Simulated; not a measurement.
**A barrier at the coupled-cluster level**

Start structure (GaH₃O, closed shell), relaxed at PBE0-D4/def2-TZVP:

```xyz
5
angstrom
Ga -0.3497 0.3166 0.2828
H -1.4995 0.4446 -0.7718
O 1.0812 -0.6545 -0.1713
H 1.0333 -1.0348 -1.0505
H -0.2653 0.9281 1.7109
```

The step: GaH₃O ([OH][GaH2]) → GaHO ([O][GaH]) + H₂; bonds formed: H2–H4; bonds broken: Ga1–H2, O3–H4. Basis: def2-TZVPP and def2-QZVPP; cores frozen in the correlated methods. Filled d shells of the heavier atoms are correlated. The def2 sets are not built for correlating such inner shells, so the correlated values are less sure here. Extrapolation: Hartree–Fock as exp(−7.88 √X), correlation as X^−2.97. Energies below are by CCSD(T) at an estimated basis limit (MP2 extrapolated from triple and quadruple zeta, plus CCSD(T) − MP2 in triple zeta).

Q: What are the electronic barrier and the energy of the step, from the start structure to the end structure? (An estimate is asked for; the value comes from the calculation.)

A: The calculation gives: Barrier 70.07 kcal/mol; step energy 48.19 kcal/mol (uphill); reverse barrier, their difference, 21.88 kcal/mol. Barrier and step energy count from the start structure, the reverse barrier from the end structure.

The saddle point: One imaginary mode of 1391i cm⁻¹.
```
  pair  start (Å)  saddle (Å)  end (Å)
 H2–H4       2.95        0.95     0.75
Ga1–H2       1.57        1.99     4.63
 O3–H4       0.96        1.45     2.40
```

Zero-point energy (harmonic, PBE0-D4): ZPE is 16.82 kcal/mol at the start and 13.74 kcal/mol at the saddle, so the barrier goes from 70.07 to 66.98 kcal/mol.

First-order rate constant out of the start structure at 498 K by transition-state theory, with harmonic vibrational free energies alone and no tunnelling: ΔA‡ = 67.31 kcal/mol, so k = (kB T/h) exp(−ΔA‡/kB T) ≈ 10^-17 s⁻¹ (an order of magnitude at best: rotation, the number of equivalent paths and anharmonicity are left out).

The T1 diagnostic stays at or below 0.027. The T1 diagnostic is large here, which may signal multireference character or strong orbital relaxation, so CCSD(T) is less sure.

Labels in which every atom is bracketed show which atoms are joined, not bond orders.

For scale, one of the runs: CCSD(T)/def2-TZVPP, 121 basis functions, launched by `dft run in.yaml --threads 2 --pin off --events-out ev --progress --plain --max-ram 4352MiB`. The run took about 9 s on 2 CPU threads (shared host).
